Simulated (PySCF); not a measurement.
Here is a job for PySCF.
```python
from pyscf import gto, scf, mcscf
import numpy

mol = gto.M(
    atom='''
Se    0.44777387    0.67555759    0.61423992
N     2.11799231    0.32882371   -0.05355650
H     2.22080366    0.57567365   -1.03172447
H     2.42204319   -0.62756101    0.09250373
Se   -0.99193772   -0.68766937   -0.58469030
H    -0.96722179   -1.83807801    0.30942890
''',
    basis='sto-3g',
    verbose=4,
)

mf = scf.RHF(mol)
mf.kernel()
mc = mcscf.CASSCF(mf, 6, 4)
mc.fix_spin_(ss=0.0)
mc.kernel()
occ = numpy.linalg.eigvalsh(mc.fcisolver.make_rdm1(mc.ci, mc.ncas, mc.nelecas))[::-1]
ss = mc.fcisolver.spin_square(mc.ci, mc.ncas, mc.nelecas)[0]
print('natural occupations', occ.round(4), ' <S^2>', round(ss, 4))
```

What does this run give for the SCF-reference dipole moment, natural occupations of the active orbitals, SCF-reference Mulliken (on the basis functions themselves) charges in atom order, SCF-reference HOMO energy, SCF-reference HOMO-LUMO gap?


The SCF-reference dipole moment is 1.99 D, the natural occupations of the active orbitals is 1.97, 1.96, 0.04, 0.03, 0.00, 0.00 and the SCF-reference Mulliken (on the basis functions themselves) charges in atom order is Se1 0.17, N2 -0.48, H3 0.18, H4 0.17, Se5 -0.03, H6 -0.01. The SCF-reference HOMO energy is -7.55 eV and the SCF-reference HOMO-LUMO gap comes out as 14.22 eV.
